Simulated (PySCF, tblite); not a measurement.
Isomers of CH12OSi4. Calculated harmonic vibrations of the isolated species, GFN2-xTB (tblite), most abundant isotopes, no scaling. Against measured fundamentals such values can be off by several per cent, at times by over 20. Modes of hydrogen on silicon can be 10 to 20 % off. One conformer each.

Electronic energies: PBE0/pcSseg-1 single points on the GFN2-xTB geometries (PySCF, gas phase).

```
                      SMILES  electronic energy, lowest = 0 (kcal/mol)
C[Si]([SiH3])([SiH3])[SiH2]O                                       0.0
  CO[SiH2][SiH2][SiH2][SiH3]                                      18.1
CO[Si]([SiH3])([SiH3])[SiH3]                                      21.7
```

Problem. How do GFN2-xTB zero-point energies change the relative energies?

Solution. 
```
                      SMILES  ZPE (kcal/mol)  of it from modes above 1550 cm⁻¹  electronic (kcal/mol)  with ZPE, lowest = 0 (kcal/mol)  lowest mode (cm⁻¹)  rings
C[Si]([SiH3])([SiH3])[SiH2]O            71.8                              43.3                    0.0                              0.0                  28      0
  CO[SiH2][SiH2][SiH2][SiH3]            71.4                              40.6                   18.1                             17.7                  21      0
CO[Si]([SiH3])([SiH3])[SiH3]            70.7                              41.1                   21.7                             20.6                  42      0
```

The zero-point energies span 1.1 kcal/mol, from `CO[Si]([SiH3])([SiH3])[SiH3]` to `C[Si]([SiH3])([SiH3])[SiH2]O`. The order is unchanged.

Problem. And how do the electronic energies of GFN2-xTB itself compare?

Solution. `C[Si]([SiH3])([SiH3])[SiH2]O` 2.3; `CO[SiH2][SiH2][SiH2][SiH3]` 0.0; `CO[Si]([SiH3])([SiH3])[SiH3]` 3.0 kcal/mol, lowest = 0. Against the energies above, taken from the same isomer `C[Si]([SiH3])([SiH3])[SiH2]O`, the largest difference is 21.0 kcal/mol.

Wall times with 18 atoms in the input: PBE0/pcSseg-1 NMR shielding in PySCF (3 runs), 32 to 47 s each. They ran on one thread of various Arm Neoverse and Intel Xeon processors. The hosts were shared with other jobs.
